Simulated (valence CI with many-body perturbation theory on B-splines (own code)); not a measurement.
Md29+: M1 decay

Computed by relativistic CI+MBPT: four valence electrons over a frozen Dirac-Fock core [Xe] 4f14, a basis of 7 s, 7 p, 8 d, 6 f, 4 g, 1 h functions for each j, with the one-electron correlation potential Σ1 (screened to all orders), the two-electron term Σ2, the three-electron term Σ3, Breit, model QED; selected single and double excitations, second order for the rest, scaled by the run's own slope (own B-spline code, finite nucleus).

The last digits are not significant, and no measured levels were compared; by estimate large intervals hold to a few tenths of a per cent, small ones and those within an open d or f shell to about a per cent. The list stops below the first excitations out of the core.

Lines 1 to 50 of 112 in falling wavelength, among levels below 816180 cm⁻¹, chosen from the decays that carry over 1 % of a level's rate. Wavelengths and rates use the calculated energies. Weak lines are less certain than strong ones. Lines between different terms over intervals too small for the method are left out, as are lines whose strength nearly cancels. The highest levels of a list are the least certain.

Levels are named by their leading jj configuration (3d3/2^4 stands for four electrons in 3d with j = 3/2), which in mixed levels can hold well under half, so a name can repeat and another be missing. Letters in brackets count levels of one name in rising energy.

```csv
λ vac (Å),Upper,Lower,Type,A (s⁻¹),Branch %
14520,(5d3/2^3 5d5/2) J=3,(5d3/2^3 5d5/2) J=2,M1,3.64e+00,25.6
11920,(5d3/2^2 5d5/2^2) J=6,(5d3/2^2 5d5/2^2) J=5,M1,4.07e+00,9.4
9061,(5d3/2^3 5d5/2) J=3,(5d3/2^3 5d5/2) J=4,M1,1.05e+01,74.1
3095,(5d3/2^3 5d5/2) J=2,(5d3/2^3 5d5/2) J=1,M1,4.67e+02,69.3
2845,(5d3/2^2 5d5/2^2) J=2 [d],(5d3/2^2 5d5/2^2) J=2 [c],M1,3.51e+02,5.4
2468,(5d3/2^2 5d5/2^2) J=2 [b],(5d3/2^2 5d5/2^2) J=2 [a],M1,3.17e+02,1.4
1618,(5d3/2^2 5d5/2^2) J=2 [d],(5d3/2^2 5d5/2^2) J=2 [b],M1,2.25e+02,3.5
1444,(5d3/2^2 5d5/2^2) J=4 [c],(5d3/2^2 5d5/2^2) J=4 [a],M1,5.61e+02,2.3
1349,(5d3/2^2 5d5/2^2) J=2 [d],(5d3/2^2 5d5/2^2) J=1,M1,9.66e+01,1.5
1079,(5d3/2^2 5d5/2^2) J=2 [d],(5d3/2^2 5d5/2^2) J=3 [a],M1,3.74e+02,5.7
1041,(5d3/2 5d5/2^3) J=3 [a],(5d3/2^2 5d5/2^2) J=4 [c],M1,2.07e+03,1.2
998.6,(5d3/2 5d5/2^3) J=1 [b],(5d3/2^2 5d5/2^2) J=0 [b],M1,7.35e+03,5.9
991.1,(5d3/2 5d5/2^3) J=2 [a],(5d3/2^2 5d5/2^2) J=2 [d],M1,1.68e+03,1.2
946.1,(5d3/2 5d5/2^3) J=3 [b],(5d3/2^2 5d5/2^2) J=2 [d],M1,2.66e+03,2.6
926.9,(5d3/2^2 5d5/2^2) J=0 [b],(5d3/2^2 5d5/2^2) J=1,M1,6.75e+03,20.7
844.0,(5d5/2^4) J=4,(5d3/2 5d5/2^3) J=3 [c],M1,3.12e+03,1.4
806.8,(5d3/2^2 5d5/2^2) J=2 [a],(5d3/2^3 5d5/2) J=3,M1,1.79e+03,1.4
764.4,(5d3/2^2 5d5/2^2) J=2 [a],(5d3/2^3 5d5/2) J=2,M1,2.00e+04,16.0
762.4,(5d3/2 5d5/2^3) J=3 [b],(5d3/2^2 5d5/2^2) J=4 [c],M1,1.05e+03,1.0
760.4,(5d3/2^2 5d5/2^2) J=4 [a],(5d3/2^3 5d5/2) J=3,M1,7.72e+03,10.6
755.4,(5d3/2 5d5/2^3) J=3 [a],(5d3/2^2 5d5/2^2) J=2 [b],M1,2.50e+03,1.4
748.7,(5d3/2^2 5d5/2^2) J=3 [a],(5d3/2^3 5d5/2) J=3,M1,4.19e+04,57.8
746.9,(5d3/2 5d5/2^3) J=1 [b],(5d3/2^2 5d5/2^2) J=2 [d],M1,2.16e+04,17.3
744.8,(5d3/2 5d5/2^3) J=3 [a],(5d3/2^2 5d5/2^2) J=4 [b],M1,6.28e+03,3.6
739.4,(5d3/2 5d5/2^3) J=3 [c],(5d3/2^2 5d5/2^2) J=2 [d],M1,7.54e+03,8.5
735.1,(5d3/2 5d5/2^3) J=2 [a],(5d3/2^2 5d5/2^2) J=2 [c],M1,5.05e+03,3.6
727.5,(5d5/2^4) J=2,(5d3/2 5d5/2^3) J=3 [c],M1,1.09e+04,4.7
712.0,(5d3/2^2 5d5/2^2) J=3 [a],(5d3/2^3 5d5/2) J=2,M1,3.02e+04,41.6
710.0,(5d3/2 5d5/2^3) J=3 [b],(5d3/2^2 5d5/2^2) J=2 [c],M1,1.81e+03,1.7
701.5,(5d3/2^2 5d5/2^2) J=4 [a],(5d3/2^3 5d5/2) J=4,M1,6.51e+04,89.3
700.3,(5d3/2 5d5/2^3) J=1 [a],(5d3/2^2 5d5/2^2) J=2 [b],M1,6.72e+03,3.1
699.1,(5d3/2^3 5d5/2) J=1,(5d3/2^4) J=0,M1,7.18e+04,100.0
693.6,(5d3/2 5d5/2^3) J=2 [b],(5d3/2^2 5d5/2^2) J=2 [d],M1,3.94e+03,4.3
675.5,(5d5/2^4) J=4,(5d3/2 5d5/2^3) J=3 [b],M1,9.99e+03,4.5
669.2,(5d3/2 5d5/2^3) J=5,(5d3/2^2 5d5/2^2) J=4 [b],M1,3.20e+04,36.8
663.0,(5d3/2 5d5/2^3) J=4 [a],(5d3/2^2 5d5/2^2) J=5,M1,6.91e+03,4.4
644.6,(5d3/2 5d5/2^3) J=1 [a],(5d3/2^2 5d5/2^2) J=1,M1,4.13e+04,19.0
644.1,(5d3/2^2 5d5/2^2) J=5,(5d3/2^3 5d5/2) J=4,M1,3.67e+04,99.8
628.9,(5d3/2^2 5d5/2^2) J=1,(5d3/2^3 5d5/2) J=2,M1,7.01e+04,98.6
627.4,(5d3/2 5d5/2^3) J=5,(5d3/2^2 5d5/2^2) J=6,M1,1.65e+04,19.0
627.2,(5d3/2^2 5d5/2^2) J=3 [b],(5d3/2^3 5d5/2) J=3,M1,1.02e+04,20.9
622.2,(5d3/2 5d5/2^3) J=3 [c],(5d3/2^2 5d5/2^2) J=4 [c],M1,4.02e+04,45.4
619.3,(5d3/2 5d5/2^3) J=4 [a],(5d3/2^2 5d5/2^2) J=3 [a],M1,3.69e+04,23.6
616.6,(5d3/2 5d5/2^3) J=6,(5d3/2^2 5d5/2^2) J=6,M1,3.32e+04,45.3
615.1,(5d3/2^2 5d5/2^2) J=4 [b],(5d3/2^3 5d5/2) J=3,M1,1.49e+04,95.2
614.7,(5d3/2 5d5/2^3) J=2 [a],(5d3/2^2 5d5/2^2) J=2 [b],M1,3.58e+04,25.8
614.3,(5d3/2^2 5d5/2^2) J=0 [a],(5d3/2^3 5d5/2) J=1,M1,1.75e+05,100.0
613.0,(5d3/2^2 5d5/2^2) J=2 [a],(5d3/2^3 5d5/2) J=1,M1,1.03e+05,82.5
612.5,(5d3/2 5d5/2^3) J=3 [a],(5d3/2^2 5d5/2^2) J=3 [a],M1,6.07e+04,34.7
611.5,(5d3/2 5d5/2^3) J=4 [a],(5d3/2^2 5d5/2^2) J=4 [a],M1,1.09e+05,69.9
```

The calculation behind this took 1.9 min of wall time on one thread of Intel Xeon at 2.3 GHz. The host was shared with other jobs.
